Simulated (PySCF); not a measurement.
C2H3O (SMILES [CH2-]C=O), charge -1, singlet, at a GFN2-xTB geometry; CCSD/3-21G run with PySCF.

A correct input:

The PySCF input:
```python
from pyscf import gto, scf, cc

mol = gto.M(
    atom='''
O     1.14119970    0.27275617   -0.37828883
C     0.01399973    0.30902939    0.19007090
H    -0.19132679    1.20747699    0.86167798
C    -1.01879722   -0.56413534    0.13347947
H    -1.93523585   -0.39299447    0.68579554
H    -0.97425000   -1.46589618   -0.46246509
''',
    basis='3-21g',
    charge=-1,
    verbose=4,
)

mf = scf.RHF(mol)
mf.kernel()

mycc = cc.CCSD(mf)
mycc.kernel()
print('E(CCSD) = %.10f' % mycc.e_tot)
```

It converges to -151.74060 Eh.

Edit:
```diff
     charge=-1,
+    spin=1,
 )
```

What does the program do after this edit?

spin was given the multiplicity 2S+1, but PySCF reads 2S. The program stops before any SCF cycle: `RuntimeError: Electron number 24 and spin 1 are not consistent`.

Edit:
```diff
+H    -1.93523585   -0.39299447    0.68579554
```

What happens when this is run?

The line of atom 5 was pasted twice. The program stops before any SCF cycle: `RuntimeError: Electron number 25 and spin 0 are not consistent`.

Edit:
```diff
     charge=-1,
+    unit='Bohr',
 )
```

What does the program do after this edit?

unit='Bohr' was typed over coordinates in ångström. The run ends without an error, but with the wrong result: -145.65401 Eh against -151.74060 Eh for the correct input (6.09 Eh). Signs: nuclear repulsion 120.21 Eh in place of 63.61 Eh.

Edit:
```diff
 ''',
-    basis='3-21g',
+    basis='3-221g',
     charge=-1,
```

What happens when this is run?

The basis name is misspelt as 3-221g. The program stops before any SCF cycle: `pyscf.lib.exceptions.BasisNotFoundError: 3-221g`.
